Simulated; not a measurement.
Input (CCSD(T)/cc-pVTZ):

Input:
```yaml
crystal:
  periodic: [false, false, false]
  atoms:
    - {symbol: C, position_ang: [-1.93838682, 0.25398546, 0.26333237]}
    - {symbol: C, position_ang: [-1.66110414, -1.07042148, 0.30091808]}
    - {symbol: O, position_ang: [-0.32293312, -1.22988621, 0.11819833]}
    - {symbol: C, position_ang: [0.21942406, 0.02347536, -0.03286033]}
    - {symbol: C, position_ang: [-0.75698207, 0.98398203, 0.05114342]}
    - {symbol: C, position_ang: [1.65540178, 0.09017115, -0.24282927]}
    - {symbol: O, position_ang: [2.27124037, 1.12099362, -0.39143130]}
    - {symbol: H, position_ang: [-2.24377462, -1.96290403, 0.43667784]}
    - {symbol: H, position_ang: [-0.60609417, 2.04599895, -0.03255763]}
    - {symbol: H, position_ang: [2.15329394, -0.89910943, -0.25648202]}
basis:
  gaussian:
    orbitals: cc-pVTZ
magnetization: {spin_polarized: true, initial_magnetization: 1}
correlation: {method: ccsd_t, electrons: outside_noble_gas}
```

Output:

```
Functional definition: HF
integrals: 2.68 GiB planned
1501 factors; integrals over basis functions are off by at most 1.2e-3 eV
mean field: 1.32 GiB planned
mean field evaluation 1: about -9268.6845 eV, gradient 3.0e1 eV
mean field evaluation 2: about -9268.6936 eV, gradient 3.0e1 eV
mean field evaluation 4: about -9273.7272 eV, gradient 5.1e0 eV
mean field evaluation 8: about -9274.0292 eV, gradient 5.6e-1 eV
mean field evaluation 16: about -9274.2465 eV, gradient 1.7e-3 eV
mean field evaluation 32: about -9274.2359 eV, gradient 3.0e-1 eV
mean field evaluation 64: about -9272.9149 eV, gradient 2.3e0 eV
mean field evaluation 96: about -9273.9888 eV, gradient 3.9e-1 eV
mean field evaluation 128: about -9273.9534 eV, gradient 3.6e-1 eV
mean field evaluation 160: about -9272.5637 eV, gradient 3.1e-2 eV
mean field evaluation 192: about -9272.5566 eV, gradient 5.1e-1 eV
mean field evaluation 224: about -9266.9539 eV, gradient 6.0e0 eV
mean field evaluation 256: about -9270.7287 eV, gradient 1.2e1 eV
mean field evaluation 288: about -9270.7092 eV, gradient 4.8e-3 eV
mean field evaluation 320: about -9270.5610 eV, gradient 1.7e0 eV
mean field evaluation 352: about -9272.5636 eV, gradient 2.1e-2 eV
mean field evaluation 384: about -9270.3393 eV, gradient 3.2e-3 eV
mean field evaluation 416: about -9268.1302 eV, gradient 3.2e-3 eV
mean field evaluation 448: about -9270.6172 eV, gradient 5.3e0 eV
mean field evaluation 480: about -9269.6131 eV, gradient 2.5e-3 eV
mean field evaluation 512: about -9273.1185 eV, gradient 1.1e1 eV
mean field evaluation 544: about -9267.8799 eV, gradient 1.2e1 eV
mean field evaluation 576: about -9270.4181 eV, gradient 1.2e1 eV
mean field evaluation 608: about -9271.9234 eV, gradient 5.1e-1 eV
mean field evaluation 640: about -9270.7799 eV, gradient 1.7e-1 eV
mean field evaluation 672: about -9271.5288 eV, gradient 1.8e-3 eV
mean field evaluation 704: about -9269.4251 eV, gradient 1.7e-3 eV
mean field evaluation 736: about -9270.6139 eV, gradient 6.5e-4 eV
mean field -9274.24648430 eV, -340.8222719880 hartree, gradient 6.8e-6 eV, S^2 1.353007; 13 other end points of the search recorded, 0 dependent functions left out
determinant -9274.24648430 eV, -340.8222719880 hartree, with singles and doubles -9307.24211014 eV, -342.0348388724 hartree
determinant -9272.56366071 eV, -340.7604293617 hartree, with singles and doubles -9305.49592894 eV, -341.9706678969 hartree
determinant -9272.01364270 eV, -340.7402165728 hartree, with singles and doubles -9304.02428573 eV, -341.9165860064 hartree
determinant -9271.93709414 eV, -340.7374034648 hartree, with singles and doubles -9303.85020101 eV, -341.9101885109 hartree
determinant -9271.88971073 eV, -340.7356621566 hartree, with singles and doubles -9303.70087848 eV, -341.9047010092 hartree
determinant -9271.52881319 eV, -340.7223994169 hartree, with singles and doubles -9303.71373536 eV, -341.9051734909 hartree
determinant -9270.78232388 eV, -340.6949664405 hartree, with singles and doubles -9303.42275019 eV, -341.8944799830 hartree
7 core orbitals not correlated
reference -9274.24648430 eV, -340.8222719880 hartree; 18, 17 occupied and 227, 228 virtual orbitals, 1501 factors
second order -31.52753022 eV of doubles, -0.00000000 eV of singles
coupled cluster: 5.20 GiB planned
cycle   1  -32.70019874 eV  change    -2.8e0 eV  update   3.3e-2
cycle   2  -32.79179530 eV  change   -9.2e-2 eV  update   1.0e-2
cycle   3  -32.79001769 eV  change    1.8e-3 eV  update   5.8e-3
cycle   4  -32.79994475 eV  change   -9.9e-3 eV  update   4.3e-3
cycle   5  -32.81376160 eV  change   -1.4e-2 eV  update   2.3e-3
cycle   6  -32.81933148 eV  change   -5.6e-3 eV  update   1.1e-3
cycle   7  -32.82142571 eV  change   -2.1e-3 eV  update   4.0e-4
cycle   8  -32.82216136 eV  change   -7.4e-4 eV  update   1.5e-4
cycle   9  -32.82235815 eV  change   -2.0e-4 eV  update   7.2e-5
cycle  10  -32.82235063 eV  change    7.5e-6 eV  update   3.6e-5
coupled cluster: 5.29 GiB planned
perturbative correction -1.70628893 eV, -0.0627049617 hartree
Total energy: -9308.77512386 eV, -342.0911760875 hartree
```

It need not be the lowest isomer of its formula.

The determinant is spin-contaminated: <S^2> is 1.35 against 0.75 for a pure state.
